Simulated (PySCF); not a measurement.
**What settings do to a single point of At(CH3)2H3**

The sound run of At(CH3)2H3 (singlet) uses PySCF 2.14.0, RKS TPSS, At def2-SVP with ECP60, C def2-SVP, H def2-SVP; non-relativistic Hamiltonian with scalar-relativistic core potentials where named; density fitting; no spin-orbit coupling, grid (50, 194), threshold 1e-8 Eh and 55 cycles, at the relaxed geometry:

```xyz
12

At    0.2059   -0.3600    0.0000
C     0.0282   -0.0493    2.4345
H    -1.0454   -0.0107    2.6793
H     0.5190   -0.9075    2.9241
H     0.5394    0.8956    2.6793
C     0.0282   -0.0493   -2.4345
H    -1.0454   -0.0107   -2.6793
H     0.5394    0.8956   -2.6793
H     0.5190   -0.9075   -2.9241
H     1.7791    0.8184    0.0000
H    -0.6700    1.1715    0.0000
H    -1.6076   -1.1184    0.0000
```

There At1 has a Mulliken charge of 0.71 e and the dipole about the centre of mass is 0.69 D. Each run below changes one thing and starts from free metal ions and neutral atoms unless it says otherwise; with 55 cycles, smearing, a level shift and second-order steps follow where DIIS fails, and their cycles count. Energy shifts count from the sound run.

```
                                change    outcome  cycles  energy shift (eV)  largest force component (eV/Å)  charge on At1 (e)  dipole about the centre of mass (D)
H3 put 1.1 Å from At1, limit 60 cycles  converged      13              16.20                           46.95               1.19                                 2.39
                        grid (99, 590)  converged       9            -0.0196                            0.03               0.71                                 0.69
                       threshold 1e-06  converged       7             0.0000                            0.01               0.71                                 0.69
   spin (2S) set to 3, limit 95 cycles    refused       –                  –                               –                  –                                    –
```

How does the run with this change end: all coordinates × 1.12?

outcome converged, cycles 12, energy shift (eV) 2.36, largest force component (eV/Å) 2.96, charge on At1 (e) 0.60, dipole about the centre of mass (D) 0.62.

Unsound on purpose, so not properties of the compound: H3 put 1.1 Å from At1, limit 60 cycles.

Forces carry noise of the integration grid, about 0.01 to 0.03 eV/Å.

No frequency check is given that shows the relaxed geometry to be a minimum.

Run times: 6 of the runs behind this (PySCF; inputs of 12 atoms) took 4.4 to 51 s of wall time each (median 12 s), on 2 threads of Intel Xeon 6975P-C (Granite Rapids). The hosts were shared with other jobs.
